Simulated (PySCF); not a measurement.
CH5BBrN. Atoms are numbered in the order given.

```xyz
9

B      0.0853    -0.9500     0.0000
Br    -0.0437     1.0111     0.0000
C     -1.2378    -1.7950     0.0000
H     -1.8520    -1.5467     0.8817
H     -1.0566    -2.8823     0.0000
H     -1.8520    -1.5467    -0.8817
N      1.3651    -1.4949     0.0000
H      1.5261    -2.4957     0.0000
H      2.2084    -0.9336     0.0000
```

The structure is a stationary point at B3LYP-D3(BJ)/def2-SVP. This is a generated structure with no PubChem entry under its InChIKey; it may be hypothetical. One conformer was computed; it need not be the lowest.

These are PBE/def2-TZVP run with PySCF values and carry that method's errors.

Atomic charges (e):

```csv
atom,IAO,meta-Löwdin
B1,0.18,0.14
Br2,-0.11,-0.15
C3,-0.59,-0.47
H4,0.17,0.14
H5,0.15,0.12
H6,0.17,0.14
N7,-0.53,-0.42
H8,0.28,0.25
H9,0.28,0.25
```

Computed Mayer and Wiberg (Löwdin basis) orders of the bonds:
```
bond    Mayer  Wiberg
------  -----  ------
B1–Br2   1.20    1.90
B1–C3    1.05    1.35
C3–H4    0.94    0.85
C3–H5    0.94    0.86
C3–H6    0.94    0.85
B1–N7    1.45    1.90
N7–H8    0.90    0.88
N7–H9    0.90    0.89
```
